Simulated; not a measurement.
Born–Oppenheimer molecular dynamics of C$_{2}$H$_{4}$Al$_{2}$ (8 atoms, charge 0, multiplicity 1). It starts from a relaxed structure.

Level of theory: RKS B3LYP/STO-3G.

```yaml
ensemble: NVT, Langevin thermostat
time_step: 0.5 fs
steps_asked: 250
set_temperature: 300 K
friction: 0.01 /fs
temperature_schedule: 62 steps to 300 K, then 188 steps to 600 K
seed: 808751
```

Frames 1 fs apart, positions in Å.

Velocities at 80 fs (Å/ps):

```
Al -0.41 -8.09 2.59
C -6.02 4.96 1.95
C -1.45 2.92 4.42
Al 5.11 2.27 -4.75
H -1.18 -10.10 26.99
H -33.64 -8.21 -10.23
H -7.57 -3.95 -12.67
H 16.70 16.24 -8.04
```

```xyz
8
Properties=species:S:1:pos:R:3 time_fs=80 energy_less_start_eV=0.190 T=378
Al -1.121 1.436 -0.260
C -0.012 -0.103 -0.030
C 1.274 -0.235 0.348
Al 0.555 -1.845 -0.021
H -1.008 2.144 -1.571
H -2.136 1.976 0.652
H 1.968 0.524 0.738
H 0.465 -3.254 -0.276
8
Properties=species:S:1:pos:R:3 time_fs=81 energy_less_start_eV=0.184 T=322
Al -1.121 1.429 -0.258
C -0.018 -0.098 -0.029
C 1.274 -0.233 0.352
Al 0.560 -1.842 -0.026
H -1.009 2.136 -1.549
H -2.169 1.972 0.646
H 1.964 0.520 0.727
H 0.479 -3.244 -0.284
8
Properties=species:S:1:pos:R:3 time_fs=82 energy_less_start_eV=0.159 T=322
Al -1.122 1.421 -0.256
C -0.025 -0.093 -0.028
C 1.273 -0.233 0.356
Al 0.566 -1.839 -0.032
H -1.010 2.131 -1.538
H -2.200 1.968 0.642
H 1.966 0.523 0.718
H 0.491 -3.252 -0.291
8
Properties=species:S:1:pos:R:3 time_fs=83 energy_less_start_eV=0.123 T=365
Al -1.123 1.414 -0.254
C -0.032 -0.088 -0.028
C 1.274 -0.235 0.360
Al 0.572 -1.835 -0.038
H -1.010 2.132 -1.534
H -2.229 1.959 0.637
H 1.976 0.526 0.711
H 0.500 -3.274 -0.301
8
Properties=species:S:1:pos:R:3 time_fs=84 energy_less_start_eV=0.112 T=383
Al -1.124 1.407 -0.251
C -0.041 -0.084 -0.028
C 1.275 -0.238 0.365
Al 0.576 -1.830 -0.044
H -1.009 2.135 -1.533
H -2.258 1.944 0.630
H 1.987 0.535 0.707
H 0.505 -3.304 -0.315
8
Properties=species:S:1:pos:R:3 time_fs=85 energy_less_start_eV=0.140 T=361
Al -1.127 1.401 -0.249
C -0.050 -0.081 -0.028
C 1.276 -0.240 0.371
Al 0.580 -1.825 -0.049
H -1.006 2.140 -1.533
H -2.281 1.923 0.621
H 1.999 0.544 0.704
H 0.510 -3.332 -0.329
8
Properties=species:S:1:pos:R:3 time_fs=86 energy_less_start_eV=0.186 T=312
Al -1.131 1.395 -0.246
C -0.058 -0.080 -0.027
C 1.277 -0.242 0.377
Al 0.584 -1.820 -0.055
H -1.002 2.143 -1.536
H -2.303 1.899 0.612
H 2.005 0.551 0.699
H 0.517 -3.354 -0.342
8
Properties=species:S:1:pos:R:3 time_fs=87 energy_less_start_eV=0.216 T=258
Al -1.135 1.389 -0.244
C -0.063 -0.079 -0.027
C 1.278 -0.244 0.381
Al 0.586 -1.815 -0.062
H -0.994 2.149 -1.542
H -2.322 1.870 0.604
H 2.006 0.554 0.694
H 0.523 -3.362 -0.355
8
Properties=species:S:1:pos:R:3 time_fs=88 energy_less_start_eV=0.212 T=265
Al -1.139 1.385 -0.243
C -0.066 -0.080 -0.025
C 1.280 -0.244 0.386
Al 0.588 -1.812 -0.068
H -0.984 2.158 -1.547
H -2.337 1.837 0.592
H 2.001 0.557 0.690
H 0.532 -3.355 -0.370
8
Properties=species:S:1:pos:R:3 time_fs=89 energy_less_start_eV=0.175 T=322
Al -1.144 1.382 -0.243
C -0.066 -0.083 -0.023
C 1.283 -0.245 0.393
Al 0.591 -1.808 -0.074
H -0.976 2.167 -1.550
H -2.348 1.801 0.577
H 1.993 0.556 0.688
H 0.542 -3.331 -0.379
8
Properties=species:S:1:pos:R:3 time_fs=90 energy_less_start_eV=0.135 T=362
Al -1.149 1.379 -0.244
C -0.065 -0.088 -0.020
C 1.284 -0.244 0.400
Al 0.594 -1.805 -0.079
H -0.966 2.174 -1.549
H -2.354 1.764 0.568
H 1.983 0.554 0.684
H 0.556 -3.296 -0.383
8
Properties=species:S:1:pos:R:3 time_fs=91 energy_less_start_eV=0.114 T=394
Al -1.155 1.375 -0.245
C -0.063 -0.094 -0.016
C 1.284 -0.244 0.405
Al 0.597 -1.801 -0.085
H -0.956 2.181 -1.544
H -2.361 1.727 0.563
H 1.972 0.556 0.683
H 0.570 -3.252 -0.381
```

Of the whole run (125 fs, mean temperature of the second half 349 K): The schedule's set-point averaged 500 K over the second half and the system 349 K, so it lags behind the ramp. A run of 0.12 ps of so small a system gives no equilibrium averages. Limits of this set-up: minimal basis.

Run time: 4.4 min on 1 thread of Arm Neoverse V1, with other jobs on the host, peak memory 0.079 GiB.
